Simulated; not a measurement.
carbon atom (C), triplet.

Input for the program:
Input:
```yaml
crystal:
  periodic: [false, false, false]
  atoms:
    - {symbol: C, position_ang: [0.00000000, 0.00000000, 0.00000000]}
basis:
  gaussian:
    orbitals: def2-TZVPD
magnetization: {spin_polarized: true, initial_magnetization: 2}
correlation: {method: mp2}
```

### Question
What does this run give for the total energy, MP2 correlation energy?

### Answer

The total energy is -37.7588 Eh and the MP2 correlation energy is -0.0663 Eh.
